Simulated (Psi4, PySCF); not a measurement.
HF₂ (SMILES F.[F-]), charge -1, singlet, geometry from GFN2-xTB. Base run: PBE0/6-31G, TDDFT in PySCF.

Input for PySCF:
```python
from pyscf import gto, scf, dft, tdscf

mol = gto.M(
    atom='''
F    -0.00000000   -0.00000000   -1.14069936
H     0.00000000    0.00000000    0.00000000
F     0.00000000    0.00000000    1.14069936
''',
    basis='6-31g',
    charge=-1,
    verbose=3,
)

mf = dft.RKS(mol)
mf.xc = 'pbe0'
mf.kernel()
td = mf.TDDFT()
td.nstates = 5
td.kernel()
td.analyze()
```

Programs used: Psi4, PySCF; a row that names a program was run with it.

Variants of this job, named by their change:

```json
[
 {"change": "base", "first excitation (eV)": "12.72", "oscillator strength of the first": "0.000", "second (eV)": "12.72"},
 {"change": "states = triplets; response = Tamm-Dancoff", "first excitation (eV)": "11.69", "oscillator strength of the first": "-", "second (eV)": "12.12"},
 {"change": "guess vectors = 13 for 5 states", "first excitation (eV)": "12.72", "oscillator strength of the first": "0.000", "second (eV)": "12.72"},
 {"change": "functional = pbe", "first excitation (eV)": "11.77", "oscillator strength of the first": "0.000", "second (eV)": "11.77"},
 {"change": "code = psi4", "first excitation (eV)": "12.72", "oscillator strength of the first": "0.000", "second (eV)": "12.72"},
 {"change": "basis = aug-cc-pVDZ", "first excitation (eV)": "6.50", "oscillator strength of the first": "0.000", "second (eV)": "6.50"},
 {"change": "basis = def2-TZVPD", "first excitation (eV)": "7.71", "oscillator strength of the first": "0.027", "second (eV)": "7.71"},
 {"change": "functional = hf", "first excitation (eV)": "15.08", "oscillator strength of the first": "0.000", "second (eV)": "15.08"},
 {"change": "basis = def2-TZVP", "first excitation (eV)": "10.23", "oscillator strength of the first": "0.000", "second (eV)": "10.23"},
 {"change": "nstates = 2", "first excitation (eV)": "12.72", "oscillator strength of the first": "0.000", "second (eV)": "12.72"},
 {"change": "functional = m062x", "first excitation (eV)": "12.93", "oscillator strength of the first": "0.000", "second (eV)": "12.93"}
]
```

An iterative solver can miss low states, so a row lists the states that it found.
